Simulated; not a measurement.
Family: hydrosilsesquioxane cages (HSiO1.5)n. Gas-phase values, no solvent. Each species was relaxed from one start; no search for lower structures was made at this level.

All values below come from PBE-D3(BJ)/def2-SVP. All candidates: neutral, multiplicity 1.

```yaml
dipole_moment: 0.11 D
HOMO: -7.43 eV
HOMO–LUMO gap: 7.29 eV
```

Problem. Say which member has these values.
(A) (HSiO1.5)6 cage, 3-membered prism
(B) (HSiO1.5)8 cage, 4-membered prism
(C) (HSiO1.5)20 cage, dodecahedron
(D) (HSiO1.5)10 cage, 5-membered prism

Solution. C, (HSiO1.5)20 cage, dodecahedron. This cage relaxed to a puckered, low-symmetry shape, and the values belong to that shape; with full icosahedral symmetry it would have no dipole. The others give (HSiO1.5)8 cage, 4-membered prism: 0.00 D, -7.20 eV, 6.83 eV; (HSiO1.5)10 cage, 5-membered prism: 0.00 D, -7.32 eV, 7.08 eV; (HSiO1.5)6 cage, 3-membered prism: 0.00 D, -7.72 eV, 7.53 eV
